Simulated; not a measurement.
A search over several starts for the lowest SCF solution of C₃H₄Zn⁺, that is ZnMe(CCH) with one electron fewer at the given spin, in a small basis.

```yaml
crystal:
  periodic: [false, false, false]
  atoms:
    - {symbol: Zn, position_ang: [-0.000376, -0.000497, 0.033662]}
    - {symbol: C, position_ang: [-0.004846, -0.018176, 1.973029]}
    - {symbol: H, position_ang: [-0.849700, 0.566296, 2.372336]}
    - {symbol: H, position_ang: [0.925527, 0.415028, 2.374994]}
    - {symbol: H, position_ang: [-0.093059, -1.046675, 2.359347]}
    - {symbol: C, position_ang: [0.004259, 0.016893, -1.865013]}
    - {symbol: C, position_ang: [0.007625, 0.028483, -3.086488]}
    - {symbol: H, position_ang: [0.010581, 0.038649, -4.161876]}
basis:
  gaussian: {orbitals: def2-SVP}
total_charge: 1
magnetization: {spin_polarized: true, initial_magnetization: 1}
hamiltonian: {xc: pbe0, dispersion: d4}
output: {orbitals: {seedname: orbitals}}
```

```sh
$ dft run in.yaml --threads 4 --pin off --events-out ev --progress --plain --max-ram 3916MiB
```

It prints (some lines left out):

```
Functional definition: PBE0
945 factors; integrals over basis functions are off by at most 1.4e-3 eV
mean field evaluation 1: about -51541.4112 eV, gradient 7.1e1 eV
mean field evaluation 2: about -51477.7894 eV, gradient 1.2e2 eV
mean field evaluation 4: about -51559.2160 eV, gradient 2.7e1 eV
mean field evaluation 8: about -51563.1757 eV, gradient 1.0e1 eV
mean field evaluation 16: about -51564.0952 eV, gradient 3.7e-1 eV
mean field evaluation 32: about -51564.0961 eV, gradient 3.8e-5 eV
mean field evaluation 64: about -51564.0961 eV, gradient 1.6e-3 eV
mean field evaluation 96: about -51563.8892 eV, gradient 4.9e0 eV
mean field -51564.09612042 eV, -1894.9455810259 hartree, gradient 2.8e-6 eV, S^2 0.759107; 4 other end points of the search recorded, 0 dependent functions left out
reference -51564.09615250 eV, -1894.9455822047 hartree; 26, 25 occupied and 67, 68 virtual orbitals, 945 factors
Total energy: -51564.18100748 eV, -1894.9487005676 hartree
```

Hardware: 4 threads of Intel Xeon on a shared host. Wall time 81 s.
